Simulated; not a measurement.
Consider the formal exchange of groups at the Si–Ge bond: `N[SiH](N)[GeH3]` + `CC(C)=CF` → `C[SiH](N)N` + `C/[C]([GeH3])=C\F`.

Computed with an electronic-structure code on PBE0-D4/def2-TZVP structures; ΔE is electronic, products minus reactants. CBS: MP2 limit from def2 TZ/QZ plus the TZ coupled-cluster correction, frozen cores. Functionals use def2-TZVPP. For Ge outer-core shells are correlated without core-valence functions, which leaves a few kJ/mol of doubt a bond. Scalar relativity is left out up to krypton. Each species was taken in one conformer, which may not be the lowest.

| level | ΔE (eV) |
| --- | --- |
| PBE-D4 | -0.04 |
| HF/def2-QZVPP | -0.19 |

What does CCSD(T)/CBS give? (An estimate is asked.)

The program gave: -0.19 eV. The listed levels differ from it by 0.15, 0.00 eV.

Largest T1 diagnostic among the species: 0.012.

From PBE to PBE0 (25 % exact exchange), in def2-TZVPP and without D4, ΔE moves by −0.03 eV.

CCSD(T)/CBS has its own doubt, a few kJ/mol and more with outer-core shells, so smaller differences from it don't rank the levels.

Wall-clock times of runs on species here (12 atoms): PBE-D4/def2-TZVPP single point (4 runs), 1.6 to 3.1 s each; CCSD(T)/def2-TZVPP single point (4 runs), 84 s to 6.5 min each. They ran on 4 threads of various Arm Neoverse and Intel Xeon processors. The hosts were shared, and the program was a development build.
